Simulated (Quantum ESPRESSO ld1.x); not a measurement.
Species: Ra12+. Configuration: [Xe] 4f14 5d6 6s2 (not the ground configuration). All-electron calculation, Dirac Kohn-Sham, BLYP, spin-unpolarised, spherical densities, point nucleus; open shells fill j = l - 1/2 first. Program: ld1.x of Quantum ESPRESSO 7.5.

Unscreened Slater integrals over Kohn-Sham orbitals (eV). Large and small components are both included.

integral,value
"F0(6s1/2,6s1/2)",17.510
"F0(6s1/2,5d5/2)",20.110
"G2(6s1/2,5d5/2)",3.7705
"F0(6s1/2,5d3/2)",20.223
"G2(6s1/2,5d3/2)",3.4863
"F0(6s1/2,5p3/2)",20.668
"G1(6s1/2,5p3/2)",2.2416
"F0(6s1/2,5p1/2)",21.028
"G1(6s1/2,5p1/2)",1.8748
"F0(5d5/2,5d5/2)",26.264
"F2(5d5/2,5d5/2)",14.047
"F4(5d5/2,5d5/2)",9.6269
"F0(5d5/2,5d3/2)",26.577
"F2(5d5/2,5d3/2)",14.196
"G2(5d5/2,5d3/2)",14.161
"G4(5d5/2,5d3/2)",9.7055
"F0(5d5/2,5p3/2)",27.810
"F2(5d5/2,5p3/2)",14.723
"G1(5d5/2,5p3/2)",18.482
"G3(5d5/2,5p3/2)",11.715
"F0(5d5/2,5p1/2)",28.773
"G3(5d5/2,5p1/2)",10.919
"F0(5d3/2,5d3/2)",26.906
"F2(5d3/2,5d3/2)",14.375
"F0(5d3/2,5p3/2)",28.203
"F2(5d3/2,5p3/2)",15.015
"G1(5d3/2,5p3/2)",19.001
"G3(5d3/2,5p3/2)",12.052
"F0(5d3/2,5p1/2)",29.228
"G1(5d3/2,5p1/2)",18.127
"F0(5p3/2,5p3/2)",29.762
"F2(5p3/2,5p3/2)",16.119
"F0(5p3/2,5p1/2)",31.033
"G2(5p3/2,5p1/2)",16.078
"F0(5p1/2,5p1/2)",32.580

The run behind this took 0.75 s of wall time on one thread (processor not recorded).
